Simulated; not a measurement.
Cm23+, configuration [Xe] 4f14 5d5 (the NIST ground configuration). All-electron calculation, scalar-relativistic Kohn-Sham, exchange-only LDA, spin-polarised, spherical densities, point nucleus; open shells are filled with parallel spins first (spin-orbit coupling, left out, can overturn this in heavy ions). Program: a radial shooting solver on a logarithmic mesh with Libxc functionals.

Unscreened Slater integrals over Kohn-Sham orbitals (hartree). They are taken over the spin-up orbitals.

integral,value
"F0(5d,5d)",1.2472
"F2(5d,5d)",0.66454
"F4(5d,5d)",0.45958
"F0(5d,5p)",1.3024
"F2(5d,5p)",0.69056
"G1(5d,5p)",0.86845
"G3(5d,5p)",0.55381
"F0(5d,5s)",1.3537
"G2(5d,5s)",0.62479
"F0(5d,4f)",1.5572
"F2(5d,4f)",0.46278
"F4(5d,4f)",0.23341
"G1(5d,4f)",0.13310
"G3(5d,4f)",0.14267
"G5(5d,4f)",0.12054
"F0(5p,5p)",1.3691
"F2(5p,5p)",0.73951
"F0(5p,5s)",1.4326
"G1(5p,5s)",0.94767
"F0(5p,4f)",1.6759
"F2(5p,4f)",0.54289
"G2(5p,4f)",0.16550
"G4(5p,4f)",0.15461
"F0(5s,5s)",1.5110
"F0(5s,4f)",1.8143
"G3(5s,4f)",0.21147
"F0(4f,4f)",2.8048
"F2(4f,4f)",1.4587
"F4(4f,4f)",0.94490
"F6(4f,4f)",0.68900

Derived for the open shells (J is the average intra-shell exchange parameter used in DFT+U). 5d: Racah B = F2/49 - 5 F4/441 = 0.008351 hartree, C = 35 F4/441 = 0.03647 hartree, C/B = 4.37, F4/F2 = 0.692, J = (F2 + F4)/14 = 0.08029 hartree.

Time and hardware: the calculation behind this needed 0.37 s on one thread (processor not recorded).
